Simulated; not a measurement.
closo-1,6-C2B4 (C₂H₆B₄). The state is a singlet with charge 0. Geometry PBE0-D4/def2-SVP, basis def2-TZVP.

| run | HOMO (eV) | LUMO (eV) |
| --- | --- | --- |
| A | -6.89 | -0.41 |
| B | -7.08 | -0.64 |
| C | -7.03 | -0.12 |
| D | -10.39 | 2.67 |
| E | -6.82 | -0.33 |
| F | -7.85 | 0.54 |

LC-ωPBE has ω = 0.4 bohr⁻¹.

The runs used LC-ωPBE, LDA (SPW92), PBE, PBE0, r2SCAN, revPBE. Estimate which is which.

A PBE (0 % exact exchange); B LDA (SPW92) (0 % exact exchange); C r2SCAN (0 % exact exchange); D LC-ωPBE (range-separated); E revPBE (0 % exact exchange); F PBE0 (25 % exact exchange). Exact exchange lowers occupied and raises empty levels; among semilocal functionals meta-GGAs tend to open the gap a little, and such runs are hard to tell apart. The gap grows from 6.44 eV (LDA (SPW92)) to 13.06 eV (LC-ωPBE).

Run times: 6 timed runs behind this (inputs of 12 atoms) needed 1.1 to 3.2 s of wall time each (median 2 s), on 4 threads of Arm Neoverse V2. The hosts were shared, and the program was a development build.
